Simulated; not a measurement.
The numbers below are computed, except where a source is named.
K3+, 16 electrons, occupied as [Ne] 3s2 3p4.

Code: a radial shooting solver on a logarithmic mesh with Libxc functionals. Model: Dirac Kohn-Sham, BLYP, spin-unpolarised, spherical densities, finite nucleus; open shells are shared between the two j in proportion to 2j + 1; Fermi nuclear charge, rms radius 3.4349 fm.

Energy parts (Ry):
| part | energy |
|---|---|
| total | -1198.53277 |
| kinetic | 1207.04824 |
| electron-nucleus | -2806.38597 |
| Hartree | 465.60766 |
| exchange-correlation | -64.80270 |

Orbitals (lengths in bohr, moments of r in powers of bohr):
| orbital | occ. | eigenvalue (Ry) | <r^2> |
|---|---|---|---|
| 1s1/2 | 2 | -262.2076 | 0.008835 |
| 2s1/2 | 2 | -29.08892 | 0.1778 |
| 2p1/2 | 2 | -23.87376 | 0.1504 |
| 2p3/2 | 4 | -23.65999 | 0.1524 |
| 3s1/2 | 2 | -5.30597 | 1.655 |
| 3p1/2 | 1.33333 | -4.03158 | 1.943 |
| 3p3/2 | 2.66667 | -4.00718 | 1.962 |
| 3d3/2 | 0 | -2.16150 | 2.983 |
| 3d5/2 | 0 | -2.15972 | 2.989 |
| 4s1/2 | 0 | -1.71209 | 9.867 |

The highest occupied level is 3p3/2 at -54.521 eV. The electron density at the nucleus is 5200 e/bohr^3. The density falls to 0.001 e/bohr^3 at r = 2.90 bohr.

Time and hardware: the calculation behind this needed 0.11 s (wall time) on one thread (processor not recorded).
